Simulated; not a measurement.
**Ligand exchange: C4H9BrSi + KNH2 → C4H11NSi + KBr**

Species: C4H9BrSi `C=C[SiH](Br)CC`, singlet; KNH2 `[NH2][K]`, singlet; C4H11NSi `C=C[SiH](N)CC`, singlet; KBr, singlet. The partners trade Br for NH2: Si–Br and K–NH2 bonds give way to Si–NH2 and K–Br.

Shapes, held fixed at every level: PBE0-D4/def2-TZVP. Flexible molecules stand in one conformer, not always the lowest. Programs: an electronic-structure code. Electronic energies: no zero-point or thermal term.

Estimate ΔE of this reaction.

MP2/def2-TZVPP gives ΔE = -206.3 kJ/mol; the levels span -266.9 to -199.9. The median of the levels is -229.0. No measured value is set beside it here. Relativity is left out for Br. Outer-core shells of Br, K are correlated in most correlated rows, in sets that cover them unevenly.

```csv
level,kind,ΔE (kJ/mol)
HF/def2-SVP,Hartree–Fock,-266.9
SPW92/def2-TZVPP,LDA,-199.9
wB97M-V/def2-TZVPP,range-separated hybrid,-213.0
MP2/def2-SVP,perturbation theory,-230.7
CCSD(T)/def2-SVP,coupled cluster or CI,-229.0
CCSD/def2-SVP,coupled cluster or CI,-234.2
MP2/def2-TZVPP,perturbation theory,-206.3
```

Run times: 18 timed runs behind this (inputs of 2 to 17 atoms) took 0.6 to 18 s of wall time each (median 5.1 s), on 2 threads of AMD EPYC 7R13 (where recorded), plus one NVIDIA H100 GPU for 8 of the runs. Some hosts and some GPUs were shared, so the times are rough. The program was a development build.
